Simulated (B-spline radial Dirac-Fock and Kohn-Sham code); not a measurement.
# Binding energies of Hf⁴⁺

System: hafnium as Hf⁴⁺, 1s2 2s2 2p6 3s2 3p6 3d10 4s2 4p6 4d10 4f14 5s2 5p6, inside a Watson sphere of charge -4 and radius 2.7 Å (a model of the Madelung potential; inside it an electron's potential energy is raised by 21.3 eV); nuclear rms radius 5.347 fm (A = 180).

Calculated with a radial atomic solver, using Dirac-Fock ΔSCF + Breit + QED. Electron correlation is not included. Energies are counted from the vacuum level.

All terms are in eV, carry their sign (relaxation lowers the binding energy) and add up to the binding energy; ⟨r⟩ is the mean radius of the orbital in the initial state.

```
  subshell  −ε (Koopmans)  relaxation    Gaunt  retardation  self-energy  vacuum polarisation  binding energy  ⟨r⟩ (bohr)
    K (1s)        65774.0      -85.27  -230.02        20.78      -134.08                24.68         65370.1       0.019
   L1 (2s)        11397.4      -50.52   -24.79         1.73       -19.04                 3.28         11308.1       0.080
L2 (2p1/2)        10861.6      -54.87   -42.83         4.62         0.03                 0.12         10768.7       0.066
L3 (2p3/2)         9667.2      -52.03   -29.59         6.19        -1.34                -0.12          9590.3       0.074
   M1 (3s)         2671.1      -28.24    -4.38         0.27        -4.34                 0.73          2635.1       0.208
M2 (3p1/2)         2434.4      -29.19    -7.83         0.75        -0.08                 0.03          2398.1       0.198
M3 (3p3/2)         2174.3      -27.69    -5.13         1.14        -0.33                -0.03          2142.2       0.212
M4 (3d3/2)         1779.1      -30.25    -3.30         0.29         0.31                -0.04          1746.1       0.186
M5 (3d5/2)         1723.0      -29.71    -2.19         0.31         0.16                -0.03          1691.5       0.191
   N1 (4s)          584.3      -10.83    -0.89         0.06        -1.03                 0.17           571.8       0.469
N2 (4p1/2)          486.2      -10.58    -1.60         0.16        -0.01                 0.01           474.2       0.476
N3 (4p3/2)          426.2       -9.50    -0.95         0.24        -0.06                -0.01           415.9       0.507
N4 (4d3/2)          264.6       -8.97    -0.43         0.04         0.07                -0.01           255.3       0.530
N5 (4d5/2)          253.4       -8.60    -0.20         0.04         0.04                -0.01           244.7       0.541
N6 (4f5/2)          51.86       -6.86     0.12        -0.03         0.04                 0.00           45.13       0.650
N7 (4f7/2)          49.92       -6.64     0.19        -0.03         0.04                 0.00           43.47       0.661
   O1 (5s)          99.39       -1.22    -0.13         0.01        -0.17                 0.03           97.91       1.142
O2 (5p1/2)          67.99       -1.05    -0.19         0.02         0.01                 0.00           66.77       1.252
O3 (5p3/2)          59.41       -0.83    -0.10         0.03         0.00                 0.00           58.50       1.342
```

For the deepest level, K (1s), the Breit terms make up -0.320 % of the binding energy, QED -0.167 % and orbital relaxation -0.130 %.
